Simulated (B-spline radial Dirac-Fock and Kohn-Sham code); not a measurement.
**X-ray lines that fill the 2p1/2 vacancy in Ac⁺**

System: the Ac⁺ ion, [Rn] 7s2.

The run's input, task.json:

```json
{"items": [{
  "Z": 89,
  "q": 1,
  "cfg": [[1, 0, 2], [2, 0, 2], [2, 1, 6], [3, 0, 2], [3, 1, 6], [3, 2, 10], [4, 0, 2], [4, 1, 6], [4, 2, 10], [4, 3, 14], [5, 0, 2], [5, 1, 6], [5, 2, 10], [6, 0, 2], [6, 1, 6], [7, 0, 2]],
  "A": 227,
  "rrms": 5.6697,
  "do": ["binding", "quiet", "decay"],
  "holes": ["K", "L1", "L2", "L3", "M1", "M2", "M3", "M4", "M5", "N1", "N2", "N3", "N4", "N5", "N6", "N7"]
}]}
```

Command: `python xray_run.py task.json out`

Calculated with a radial B-spline solver, using independent-particle rates on relativistic LDA orbitals of the hole state (multipoles up to L = 3, Coulomb Auger matrix elements, transition energies from Dirac-Fock).

```tsv
line	multipole	energy (eV)	rate (s⁻¹)	share (%)
Lη	E1	14072.7	1.13e+14	2.08
L2-M3	E2	15159.5	5.47e+12	0.101
Lβ1	E1	15710.4	4.19e+15	77.0
Lγ5	E1	17805.9	3.05e+13	0.561
L2-N3	E2	18152.1	1.61e+12	0.0296
Lγ1	E1	18401.3	9.16e+14	16.8
L2-N6	E2	18765.5	5.22e+12	0.0959
L2-O1	E1	18803.4	7.64e+12	0.140
Lγ6	E1	18997.8	1.68e+14	3.08
L2-P1	E1	19041.5	1.58e+12	0.0289
```

The listed lines hold 100.0 % of the radiative rate. The radiative width is 3.58 eV in the length form and 3.67 eV in the velocity form; the two differ because the transition energies are not eigenvalue differences of the potential that gave the orbitals.
